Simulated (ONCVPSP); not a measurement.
**Cutoff test, mercury (Hg), ONCV**

Hg (Z = 80), optimised norm-conserving Vanderbilt (ONCV), made with ONCVPSP 4.0.1 (PBEsol, scalar-relativistic). Core [Xe] 4f14, reference 5d10 6s1.75 6p0.25. Waves: 6s: rc 1.90 bohr, ncon 4, nbas 7, qcut 3 1/bohr, 2 projectors, debl 2.9 Ha; 6p: rc 3.35 bohr, ncon 4, nbas 8, qcut 2.1 1/bohr, 2 projectors, debl 2.3 Ha; 5d: rc 1.75 bohr, ncon 4, nbas 9, qcut 10.2 1/bohr, local. Local part: the d channel. Core correction: Teter function, fcfact 2.25, rcfact 1.7.

Problem. For each optimised wave give the share of its norm inside rc, the residual kinetic energy above qcut (Ha) and the cutoffs (Ha) for errors of 10, 1, 0.1 and 0.01 mHa per electron.

Solution.

| wave | norm inside rc | residual KE | 10 mHa | 1 mHa | 0.1 mHa | 0.01 mHa |
| --- | --- | --- | --- | --- | --- | --- |
| 6s | 0.215 | 2.1e-03 | 3.4 | 6.0 | 28.6 | 37.7 |
| s projector 2 | 0.113 | 1.2e-01 | 20.0 | 44.5 | 52.1 | 71.0 |
| 6p | 0.335 | 2.9e-04 | 0.7 | 1.1 | 6.0 | 16.9 |
| p projector 2 | 0.220 | 2.7e-01 | 5.0 | 18.2 | 23.5 | 28.0 |
| 5d | 0.724 | 2.6e-09 | 18.2 | 23.9 | 29.2 | 34.0 |

The occupied waves need 24 Ha and 29 Ha for 1 and 0.1 mHa. Note: no bound ghost flagged; GHOST(+) flagged for p at 41.1 eV. 3 of 4 tests not solved or not reliable.

Time and hardware: the ONCVPSP run behind this took 4.6 s of wall time on one thread (processor not recorded).
